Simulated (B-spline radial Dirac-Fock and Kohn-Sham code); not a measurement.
# Core and valence levels of Am³⁺

System: Am³⁺ in the configuration [Rn] 5f4 7s2 (not the ground configuration); nuclear rms radius 5.9048 fm (A = 243).

These are calculated numbers from an atomic code on a B-spline grid; the model is ΔSCF Dirac-Fock with Breit, self-energy and vacuum polarisation, finite nucleus, configuration average. Correlation and solid-state effects are left out. Energies are counted from the vacuum level.

All terms are in eV, carry their sign (relaxation lowers the binding energy) and add up to the binding energy; ⟨r⟩ is the mean radius of the orbital in the initial state.

```
subshell  −ε (Koopmans)  relaxation    Gaunt  retardation      QED  binding energy  ⟨r⟩ (bohr)
      1s       125951.5     -106.88  -594.88        57.77  -287.44        125020.0       0.013
      2s        24044.6      -63.61   -73.50         5.78   -48.54         23864.8       0.054
   2p1/2        23188.2      -69.71  -123.66        11.50    -4.53         23001.8       0.043
   2p3/2        18689.2      -62.95   -77.00        18.68    -6.48         18561.4       0.054
      3s         6253.6      -35.81   -14.69         1.17   -11.38          6192.9       0.140
   3p1/2         5863.8      -37.51   -24.68         1.85    -1.39          5802.1       0.131
   3p3/2         4808.2      -33.79   -14.84         3.81    -1.74          4761.6       0.150
   3d3/2         4198.5      -37.65   -10.96         1.08     0.80          4151.7       0.130
   3d5/2         3989.8      -36.45    -7.69         1.18     0.29          3947.1       0.135
      4s         1703.1      -16.50    -3.38         0.27    -3.04          1680.4       0.304
   4p1/2         1524.3      -16.72    -5.81         0.41    -0.28          1501.9       0.302
   4p3/2         1241.1      -14.79    -3.12         0.92    -0.39          1223.8       0.337
   4d3/2          956.9      -15.15    -1.78         0.14     0.26           940.4       0.333
   4d5/2          905.0      -14.59    -1.00         0.17     0.13           889.8       0.344
   4f5/2          530.2      -15.55     0.10        -0.11     0.24           514.9       0.331
   4f7/2          516.5      -15.26     0.46        -0.10     0.19           501.8       0.336
      5s          432.4       -6.49    -0.72         0.05    -0.75           424.5       0.629
   5p1/2          358.5       -6.25    -1.23         0.07    -0.03           351.1       0.652
   5p3/2          289.0       -5.32    -0.57         0.20    -0.06           283.2       0.727
   5d3/2          177.1       -4.67    -0.18         0.00     0.09           172.3       0.804
   5d5/2          166.3       -4.41    -0.02         0.01     0.06           162.0       0.831
      5f          49.73       -2.58     0.17        -0.03     0.05           47.34       1.148
      6s          100.4       -1.48    -0.13         0.01    -0.15           98.63       1.349
   6p1/2          74.71       -1.36    -0.21         0.01     0.01           73.15       1.473
   6p3/2          60.85       -1.00    -0.08         0.03     0.00           59.82       1.669
      7s          28.49       -0.14    -0.02         0.00    -0.03           28.30       3.033
```

For the deepest level, K (1s), the Breit terms make up -0.430 % of the binding energy, QED -0.230 % and orbital relaxation -0.085 %.
